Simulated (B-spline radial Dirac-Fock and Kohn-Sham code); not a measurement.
## X-ray scattering factor of Rn⁷⁶⁺

System: Rn⁷⁶⁺, configuration 1s2 2s2 2p6.

Level of theory: Dirac-Fock densities; a B-spline atomic structure program. f₀ is the Fourier transform of the spherical electron density, S the Waller-Hartree incoherent function, and s = sin θ/λ. The electron scattering factor follows from the Mott-Bethe formula f_e = 0.023934 Å⁻¹·(Z − f₀)/s².

```
s (Å⁻¹)      f₀      S  f_e (Å)
      0  10.000  0.000        –
   0.08   9.998  0.002  284.222
    0.1   9.998  0.003  181.904
   0.12   9.996  0.004  126.324
   0.15   9.995  0.006   80.850
   0.18   9.992  0.009   56.147
   0.22   9.988  0.014   37.588
   0.27   9.982  0.021   24.958
   0.34   9.972  0.033   15.741
   0.41   9.959  0.048   10.827
   0.51   9.937  0.074    6.999
   0.63   9.904  0.113    4.589
   0.77   9.857  0.168    3.074
   0.95   9.783  0.254    2.021
   1.17   9.674  0.381    1.334
   1.44   9.512  0.569    0.883
   1.78   9.268  0.848    0.580
   2.19   8.921  1.239    0.385
   2.69   8.434  1.776    0.257
   3.32   7.751  2.507    0.170
   4.08   6.877  3.408    0.114
   5.03   5.796  4.472    0.076
   6.19   4.608  5.587    0.051
```

f₀ starts at the number of electrons, 10, and has fallen to half at s ≈ 5.81 Å⁻¹. The sum of ⟨r²⟩ over the electrons is 0.03307 bohr². For an ion f_e diverges as s goes to zero, because of the net charge.

Values without a named source are computed, but for edge energies of neutral atoms, which are taken from tables.
